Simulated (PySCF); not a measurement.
## Po: excitation energy

Po [Xe] 4f14 5d10 6s2 6p4 (3P) → Po [Xe] 4f14 5d10 6s2 6p3 7s1 (5S), as a difference of total energies. All numbers are calculated (PySCF 2.14, the spin-free X2C one-electron Hamiltonian (Gaussian nucleus), in aug-cc-pwCVTZ-DK3 (11s10p8d5f1g, 125 functions)). The calculations carry no spin-orbit coupling.

| method | excitation energy (eV) |
| --- | --- |
| UHF | 4.140 |
| PW91 | 4.719 |
| TPSS | 4.854 |

Spin-orbit coupling is strong in these open shells (close to jj coupling). The scalar numbers leave it out and a first-order estimate fails, so it can dominate the gap to the real levels.

The promoted electron is Rydberg-like, and one or two diffuse shells describe it only roughly, which tends to raise the upper state.
